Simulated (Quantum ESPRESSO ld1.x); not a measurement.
Values are calculated unless marked as measured or tabulated.
The run below uses ld1.x (Quantum ESPRESSO 7.5).

```
 &input
    zed=87.0,
    iswitch=1,
    rel=0,
    dft='SLA-VWN',
    config='[He] 2s1 2p0 3s0',
    prefix='ld1',
    max_out_wfc=37,
    file_charge='ld1.rho',
 /
```

Command: `OMP_NUM_THREADS=1 ld1.x < ld1.in > ld1.out`

Output (excerpt):

```
     Program LD1 v.7.5 starts

     --------------------------- All-electron run ----------------------------

     atomic number is 87.00
     dft =SLA-VWN   lsd =0 sic =0 latt =0  beta=0.20 tr2=1.0E-14
     Exchange-correlation= SLA-VWN
                           (   1   2   0   0   0   0   0)
     mesh =2009 r(mesh) =  99.29467 a.u. xmin = -7.00 dx = 0.00800
     1 Ry =  13.60569312 eV

     n l     nl                  e(Ry)          e(Ha)          e(eV)
     1 0     1S 1( 2.00)     -7379.7531     -3689.8766   -100406.6564
     2 0     2S 1( 1.00)     -1810.3358      -905.1679    -24630.8739
     2 1     2P 1( 0.00)     -1798.4641      -899.2321    -24469.3506
     3 0     3S 1( 0.00)      -797.2715      -398.6358    -10847.4315

     final scf error:  6.7E-15 reached in   8 iterations

     Etot =  -16835.550775 Ry,   -8417.775387 Ha, -229059.337401 eV

     Ekin =   16834.818848 Ry,    8417.409424 Ha,  229049.379032 eV
     Encl =  -33864.247212 Ry,  -16932.123606 Ha, -460746.555405 eV
     Eh   =     301.258263 Ry,     150.629132 Ha,    4098.827479 eV
     Exc  =    -107.380675 Ry,     -53.690337 Ha,   -1460.988507 eV

     normalization and overlap integrals

     s(1S/1S) =  1.000000  <r> =   0.0173  <r2> =    0.0004  r(max) =   0.0115
     s(2S/2S) =  1.000000  <r> =   0.0700  <r2> =    0.0057  r(max) =   0.0612
     s(2P/2P) =  1.000000  <r> =   0.0586  <r2> =    0.0041  r(max) =   0.0470
     s(3S/3S) =  1.000000  <r> =   0.1582  <r2> =    0.0284  r(max) =   0.1535

     ------------------------ End of All-electron run ------------------------
```

Run on one thread of a shared host, so times are rough (Intel(R) Xeon(R) Processor @ 2.60GHz): 0.42 s of CPU time, 0.81 s wall, 8 iterations on 2009 mesh points.
